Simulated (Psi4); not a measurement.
Intended: acetonitrile (C$_{2}$H$_{3}$N), singlet, at a GFN2-xTB geometry, Psi4 1.11 with PBE/def2-SVP.

Input for Psi4:
```
memory 2 GB

molecule {
0 1
  C    -0.01475717    0.01116275   -1.16276182
  C     0.00347482   -0.00262846    0.27379184
  N     0.01797420   -0.01359621    1.41624111
  H    -0.00999740    1.04135020   -1.51688517
  H     0.86504779   -0.50670455   -1.54285244
  H    -0.91317570   -0.49067797   -1.52013028
}

set basis def2-svp
set docc [12, 1]

energy('pbe')
print_variables()
```

It wrote (shortened):

```
   => Loading Basis Set <=

    Name: DEF2-SVP
    Role: ORBITAL
    Keyword: BASIS

Traceback (most recent call last):
  File "psi4", line 375, in <module>
  File "<string>", line 27, in <module>
  File "site-packages/psi4/driver/driver.py", line 533, in energy
  File "site-packages/psi4/driver/procrouting/proc.py", line 2760, in run_scf
  File "site-packages/psi4/driver/procrouting/proc.py", line 1939, in scf_helper
  File "site-packages/psi4/driver/procrouting/proc.py", line 1438, in scf_wavefunction_factory

RuntimeError:
Fatal Error: Input DOCC array has the wrong dimensions
The most recent 5 function calls were:

psi::PsiException::PsiException(std::__cxx11::basic_string<char, std::char_traits<char>, std::allocator<char> >, char const*, int)

Printing out the relevant lines from the Psithon --> Python processed input file:
      H    -0.91317570   -0.49067797   -1.52013028
    """)
    core.IO.set_default_namespace("")
    core.set_global_option("BASIS", "def2-svp")
    core.set_global_option("DOCC", [12, 1])
--> energy('pbe')
    print_variables()

!----------------------------------------------------------------------------------!
!                                                                                  !
! Fatal Error: Input DOCC array has the wrong dimensions                           !
! The most recent 5 function calls were:                                           !
! psi::PsiException::PsiException(std::__cxx11::basic_string<char,                 !
!     std::char_traits<char>, std::allocator<char> >, char const*, int)            !
!                                                                                  !
!----------------------------------------------------------------------------------!
```

Question: What went wrong, and how is it mended?

Answer: docc doesn't fit the electrons and irreps. The program stops before any SCF cycle: `Fatal Error: Input DOCC array has the wrong dimensions`. Mend: drop docc.
```diff
 set basis def2-svp
-set docc [12, 1]
```
The mended run converges to -132.48123 Eh.
